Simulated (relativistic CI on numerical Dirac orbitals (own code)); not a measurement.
## Level scheme of Ac43+

Method of calculation: Dirac-Coulomb-Breit CI, orbitals from a KLI potential per configuration, model QED (radiative potential, 1s self-energy scaled to tabulated hydrogen-like ionisation energies), unscaled Slater integrals (own radial code, finite nucleus).

Configuration list (outside the closed core [Ar] 3d10): 4s2 4p6 4d10, 4s2 4p6 4d9 4f, 4s2 4p5 4d10 4f, 4s 4p6 4d10 4f, 4s2 4p6 4d9 5s, 4s2 4p6 4d9 5p, 4s2 4p6 4d9 5d, 4s2 4p5 4d10 5s, 4p6 4d10 4f2, 4p6 4d9 4f3, 4p5 4d10 4f3, 4p6 4d9 4f2 5s, 4p6 4d9 4f2 5p, 4p6 4d9 4f2 5d. Double excitations out of closed p, d and f shells are left out; levels of such configurations are missing from the list, as are those of other unlisted configurations, and high levels can miss mixing partners. These lack a partner that the ground configuration has and come out too high: 4s2 4p5 4d10 5s.

| No. | Configuration | Term | J | E (10³ cm⁻¹) | % | Landé g | Lifetime (s) | jj configuration (%) |
| --- | --- | --- | --- | --- | --- | --- | --- | --- |
| 1 | 4s2 4p6 4d10 | 1S | 0 | 0.0 | 100 |  |  | closed (100) |
| 2 | 4s2 4p6 4d9 4f | 3P° | 0 | 2127.2 | 100 |  |  | 4d5/2^5 4f5/2 (100) |
| 3 | 4s2 4p6 4d9 4f | 3P° | 1 | 2159.9 | 77 | 1.259 | 1.14e-07 | 4d5/2^5 4f5/2 (91) |
| 4 | 4s2 4p6 4d9 4f | 3H° | 5 | 2202.5 | 56 | 1.020 |  | 4d5/2^5 4f5/2 (100) |
| 5 | 4s2 4p6 4d9 4f | 3D° | 2 | 2209.3 | 53 | 1.123 | 1.06e-04 | 4d5/2^5 4f5/2 (94) |
| 6 | 4s2 4p6 4d9 4f | 3F° | 3 | 2239.5 | 57 | 1.071 | 3.02e-03 | 4d5/2^5 4f5/2 (96) |
| 7 | 4s2 4p6 4d9 4f | 3G° | 4 | 2246.8 | 49 | 1.022 | 2.13e-03 | 4d5/2^5 4f5/2 (99) |
| 8 | 4s2 4p6 4d9 4f | 3H° | 6 | 2283.8 | 100 | 1.161 | 1.49e-04 | 4d5/2^5 4f7/2 (100) |
| 9 | 4s2 4p6 4d9 4f | 1D° | 2 | 2295.0 | 51 | 1.087 | 5.55e-06 | 4d5/2^5 4f7/2 (93) |
| 10 | 4s2 4p6 4d9 4f | 3F° | 4 | 2337.3 | 65 | 1.151 | 8.10e-05 | 4d5/2^5 4f7/2 (99) |
| 11 | 4s2 4p6 4d9 4f | 3G° | 5 | 2356.2 | 80 | 1.156 | 5.77e-05 | 4d5/2^5 4f7/2 (100) |
| 12 | 4s2 4p6 4d9 4f | 3D° | 3 | 2364.7 | 46 | 1.117 | 3.18e-05 | 4d5/2^5 4f7/2 (95) |
| 13 | 4s2 4p6 4d9 4f | 3D° | 1 | 2415.9 | 72 | 0.747 | 3.01e-12 | 4d5/2^5 4f7/2 (58) |
| 14 | 4s2 4p6 4d9 4f | 3H° | 4 | 2557.4 | 80 | 0.836 | 1.43e-06 | 4d3/2^3 4d5/2^6 4f5/2 (99) |
| 15 | 4s2 4p6 4d9 4f | 1D° | 2 | 2578.3 | 44 | 0.905 | 1.34e-06 | 4d3/2^3 4d5/2^6 4f5/2 (94) |
| 16 | 4s2 4p6 4d9 4f | 3G° | 3 | 2634.2 | 70 | 0.823 | 1.24e-06 | 4d3/2^3 4d5/2^6 4f5/2 (98) |
| 17 | 4s2 4p6 4d9 4f | 3D° | 2 | 2644.4 | 46 | 1.196 | 1.53e-06 | 4d3/2^3 4d5/2^6 4f7/2 (93) |
| 18 | 4s2 4p6 4d9 4f | 3H° | 5 | 2675.2 | 42 | 1.040 | 1.20e-06 | 4d3/2^3 4d5/2^6 4f7/2 (100) |
| 19 | 4s2 4p6 4d9 4f | 3F° | 3 | 2706.9 | 37 | 1.132 | 1.24e-06 | 4d3/2^3 4d5/2^6 4f7/2 (98) |
| 20 | 4s2 4p6 4d9 4f | 3G° | 4 | 2716.6 | 47 | 1.067 | 1.27e-06 | 4d3/2^3 4d5/2^6 4f7/2 (99) |
| 21 | 4s2 4p6 4d9 4f | 1P° | 1 | 2969.7 | 94 | 0.977 | 1.14e-13 | 4d3/2^3 4d5/2^6 4f5/2 (65) |
| 22 | 4s2 4p5 4d10 4f | 3D | 1 | 4534.9 | 100 | 0.494 | 5.26e-13 | 4p3/2^3 4f5/2 (100) |
| 23 | 4s2 4p5 4d10 4f | 3D | 2 | 4583.7 | 66 | 0.992 | 5.18e-13 | 4p3/2^3 4f5/2 (88) |
| 24 | 4s2 4p5 4d10 4f | 3G | 4 | 4584.8 | 56 | 1.032 | 5.15e-13 | 4p3/2^3 4f5/2 (100) |
| 25 | 4s2 4p5 4d10 4f | 3F | 3 | 4617.9 | 53 | 1.003 | 5.10e-13 | 4p3/2^3 4f5/2 (99) |
| 26 | 4s2 4p5 4d10 4f | 3G | 5 | 4663.5 | 100 | 1.194 | 5.19e-13 | 4p3/2^3 4f7/2 (100) |
| 27 | 4s2 4p5 4d10 4f | 1F | 3 | 4698.0 | 47 | 1.127 | 5.19e-13 | 4p3/2^3 4f7/2 (99) |
| 28 | 4s2 4p5 4d10 4f | 3F | 4 | 4733.2 | 70 | 1.171 | 5.06e-13 | 4p3/2^3 4f7/2 (100) |
| 29 | 4s2 4p5 4d10 4f | 1D | 2 | 4754.7 | 64 | 0.945 | 5.42e-13 | 4p3/2^3 4f7/2 (88) |
| 30 | 4s2 4p6 4d9 5s | 3D | 3 | 5508.1 | 100 | 1.328 | 1.47e-08 | 4d5/2^5 5s (100) |
| 31 | 4s2 4p6 4d9 5s | 1D | 2 | 5519.9 | 57 | 1.064 | 6.04e-10 | 4d5/2^5 5s (100) |
| 32 | 4s2 4p6 4d9 5s | 3D | 1 | 5875.6 | 100 | 0.491 | 8.33e-09 | 4d3/2^3 4d5/2^6 5s (100) |
| 33 | 4s2 4p6 4d9 5s | 3D | 2 | 5883.3 | 57 | 1.089 | 7.39e-10 | 4d3/2^3 4d5/2^6 5s (100) |
| 34 | 4s2 4p6 4d9 5p | 3P° | 2 | 6062.7 | 52 | 1.299 | 2.89e-11 | 4d5/2^5 5p1/2 (100) |
| 35 | 4s2 4p6 4d9 5p | 3F° | 3 | 6072.1 | 46 | 1.102 | 2.68e-11 | 4d5/2^5 5p1/2 (100) |
| 36 | 4s2 4p5 4d10 4f | 3G | 3 | 6414.4 | 72 | 0.822 | 1.29e-13 | 4p1/2 4p3/2^4 4f5/2 (100) |
| 37 | 4s2 4p6 4d9 5p | 3F° | 2 | 6433.1 | 77 | 0.755 | 2.70e-11 | 4d3/2^3 4d5/2^6 5p1/2 (100) |
| 38 | 4s2 4p6 4d9 5p | 3D° | 1 | 6451.7 | 49 | 0.847 | 2.29e-13 | 4d3/2^3 4d5/2^6 5p1/2 (100) |
| 39 | 4s2 4p5 4d10 4f | 3F | 2 | 6480.4 | 44 | 0.880 | 1.31e-13 | 4p1/2 4p3/2^4 4f5/2 (100) |
| 40 | 4s2 4p5 4d10 4f | 3D | 3 | 6519.5 | 52 | 1.190 | 1.29e-13 | 4p1/2 4p3/2^4 4f7/2 (100) |
| 41 | 4s2 4p5 4d10 4f | 3G | 4 | 6536.2 | 40 | 1.079 | 1.28e-13 | 4p1/2 4p3/2^4 4f7/2 (100) |
| 42 | 4s2 4p6 4d9 5p | 3F° | 4 | 6783.9 | 100 | 1.245 | 2.18e-12 | 4d5/2^5 5p3/2 (100) |
| 43 | 4s2 4p6 4d9 5p | 1D° | 2 | 6793.0 | 49 | 1.197 | 2.34e-12 | 4d5/2^5 5p3/2 (99) |
| 44 | 4s2 4p6 4d9 5p | 1P° | 1 | 6795.1 | 60 | 1.128 | 1.57e-13 | 4d5/2^5 5p3/2 (99) |
| 45 | 4s2 4p6 4d9 5p | 3D° | 3 | 6814.2 | 72 | 1.235 | 2.11e-12 | 4d5/2^5 5p3/2 (100) |
| 46 | 4s2 4p6 4d9 5p | 3P° | 0 | 7128.5 | 100 |  | 2.41e-12 | 4d3/2^3 4d5/2^6 5p3/2 (100) |
| 47 | 4s2 4p6 4d9 5p | 3P° | 1 | 7157.1 | 46 | 1.003 | 1.00e-12 | 4d3/2^3 4d5/2^6 5p3/2 (99) |
| 48 | 4s2 4p6 4d9 5p | 3F° | 3 | 7159.8 | 53 | 1.063 | 2.18e-12 | 4d3/2^3 4d5/2^6 5p3/2 (100) |
| 49 | 4s2 4p6 4d9 5p | 3D° | 2 | 7176.1 | 54 | 1.059 | 2.15e-12 | 4d3/2^3 4d5/2^6 5p3/2 (100) |
| 50 | 4s2 4p6 4d9 5d | 3P | 1 | 7633.9 | 46 | 1.599 | 4.39e-13 | 4d5/2^5 5d3/2 (98) |
| 51 | 4s2 4p6 4d9 5d | 3G | 4 | 7654.8 | 51 | 1.040 | 4.45e-13 | 4d5/2^5 5d3/2 (100) |
| 52 | 4s2 4p6 4d9 5d | 3D | 2 | 7664.5 | 50 | 1.190 | 4.35e-13 | 4d5/2^5 5d3/2 (100) |
| 53 | 4s 4p6 4d10 4f | 3F° | 2 | 7670.4 | 100 | 0.661 | 2.30e-13 | 4s 4f5/2 (100) |
| 54 | 4s2 4p6 4d9 5d | 3F | 3 | 7675.9 | 49 | 1.084 | 4.37e-13 | 4d5/2^5 5d3/2 (100) |
| 55 | 4s 4p6 4d10 4f | 3F° | 3 | 7688.4 | 80 | 1.060 | 2.29e-13 | 4s 4f5/2 (94) |
| 56 | 4s 4p6 4d10 4f | 3F° | 4 | 7772.7 | 100 | 1.244 | 2.30e-13 | 4s 4f7/2 (100) |
| 57 | 4s2 4p6 4d9 5d | 1P | 1 | 7788.0 | 56 | 1.140 | 6.94e-13 | 4d5/2^5 5d5/2 (98) |
| 58 | 4s2 4p6 4d9 5d | 3G | 5 | 7794.6 | 100 | 1.195 | 6.61e-13 | 4d5/2^5 5d5/2 (100) |
| 59 | 4s 4p6 4d10 4f | 1F° | 3 | 7816.0 | 80 | 1.012 | 2.31e-13 | 4s 4f7/2 (94) |
| 60 | 4s2 4p6 4d9 5d | 3D | 3 | 7816.3 | 61 | 1.188 | 6.50e-13 | 4d5/2^5 5d5/2 (100) |
| 61 | 4s2 4p6 4d9 5d | 1D | 2 | 7819.0 | 48 | 1.180 | 6.33e-13 | 4d5/2^5 5d5/2 (99) |
| 62 | 4s2 4p6 4d9 5d | 3F | 4 | 7825.5 | 81 | 1.198 | 6.47e-13 | 4d5/2^5 5d5/2 (100) |
| 63 | 4s2 4p5 4d10 5s | 3P° | 2 | 7884.7 | 99 | 1.494 | 4.35e-13 | 4p3/2^3 5s (99) |
| 64 | 4s2 4p6 4d9 5d | 3P | 0 | 7891.4 | 87 |  | 5.63e-13 | 4d5/2^5 5d5/2 (75) |
| 65 | 4s2 4p5 4d10 5s | 1P° | 1 | 7901.8 | 66 | 1.162 | 9.57e-14 | 4p3/2^3 5s (99) |
| 66 | 4s2 4p6 4d9 5d | 3D | 1 | 8020.4 | 52 | 0.825 | 4.55e-13 | 4d3/2^3 4d5/2^6 5d3/2 (99) |
| 67 | 4s2 4p6 4d9 5d | 3G | 3 | 8020.6 | 82 | 0.792 | 4.51e-13 | 4d3/2^3 4d5/2^6 5d3/2 (100) |
| 68 | 4s2 4p6 4d9 5d | 3F | 2 | 8049.7 | 65 | 0.798 | 4.35e-13 | 4d3/2^3 4d5/2^6 5d3/2 (100) |
| 69 | 4s2 4p6 4d9 5d | 3P | 1 | 8154.8 | 52 | 1.418 | 6.39e-13 | 4d3/2^3 4d5/2^6 5d5/2 (99) |
| 70 | 4s2 4p6 4d9 5d | 3G | 4 | 8170.8 | 48 | 1.048 | 6.72e-13 | 4d3/2^3 4d5/2^6 5d5/2 (100) |

Energies count from the lowest computed level; ° marks odd parity; lifetimes are radiative, by E1, M1, E2, M2, E3 decay to levels of this space only; some are left blank where a channel outside the calculation adds to the decay or the decay crosses a small, uncertain gap. Filled j subshells are mostly left out of the jj labels.

The mean weight of the leading LS term, summed over parents, in these 70 levels is 66 %, and that of the leading jj configuration (from the same eigenvectors) 97 %, so jj coupling describes them better and the LS labels are nominal.

At this charge energies of transitions that change n are usually good to better than 1 %, and those within a shell (Δn = 0) to a few per cent.

LS names give the leading component of a level, which can be under half, so a name can repeat, a term be missing and a line seem to break the LS rules.

Run time: the run behind this needed 3.1 s (wall time) on one thread of Arm Neoverse N1. The host was shared with other jobs, which can slow a run.
